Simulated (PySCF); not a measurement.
**[Lu(NC)2]+ at several levels of theory**

Computed with PySCF 2.14.0 (density fitting, no spin-orbit coupling) at the geometry relaxed with PBE0:

```xyz
5
[Lu(NC)2]+ (singlet in the valence; each metal's 4f electrons, 14 of them, lie in its core potential, out of spins and levels)
Lu    0.0000    0.0000   -0.4997
N     1.7144    0.0000    0.6297
C     2.7062    0.0000    1.3003
N    -1.7144    0.0000    0.6297
C    -2.7062    0.0000    1.3003
```

| level | basis | state | HOMO (eV) | gap (eV) | charge on Lu1 (e) | population of f-type functions on Lu1 (polarisation alone where 4f lies in the core) | dipole about the centre of mass (D) | largest force component (eV/Å) |
| --- | --- | --- | --- | --- | --- | --- | --- | --- |
| PBE0 | Lu lcecp-1-SVP with ECP60, N def2-SVP, C def2-SVP | singlet | -12.95 | 4.17 | 1.52 | 0.05 | 7.13 | 0.00 |
| BP86 | the same | singlet | -11.53 | 2.11 | 1.39 | 0.04 | 6.71 | 1.14 |
| PBE0 | Lu lcecp-1-TZVP with ECP60, N def2-TZVP, C def2-TZVP | singlet | -13.04 | 4.32 | 1.88 | 0.04 | 7.14 | 0.70 |

In the lcecp rows the 4f levels are missing from HOMO and gap, and the state counts the valence alone.

Charges are Mulliken's, which hang on the basis. The relaxation used the grid (50, 194), these runs (75, 302) or, all-electron (x2c bases, spin-free X2C Hamiltonian), (99, 590).

Problem. What does HF with Lu lcecp-1-SVP with ECP60, N def2-SVP, C def2-SVP give here?

Solution. state singlet, HOMO (eV) -16.90, gap (eV) 10.72, charge on Lu1 (e) 1.84, population of f-type functions on Lu1 (polarisation alone where 4f lies in the core) 0.05, dipole about the centre of mass (D) 7.80, largest force component (eV/Å) 2.34. Time: 1.7 s on 2 threads of Arm Neoverse V2 (shared host), from an already converged density.

In the first row's basis the gap widens with exact exchange: 2.1 eV for BP86 (none); 4.2 eV for PBE0 (a fixed share); 10.7 eV for Hartree–Fock (rising or full at long range).

An lcecp potential fixes the number of 4f electrons, so in runs with it no electron can move into or out of that shell.
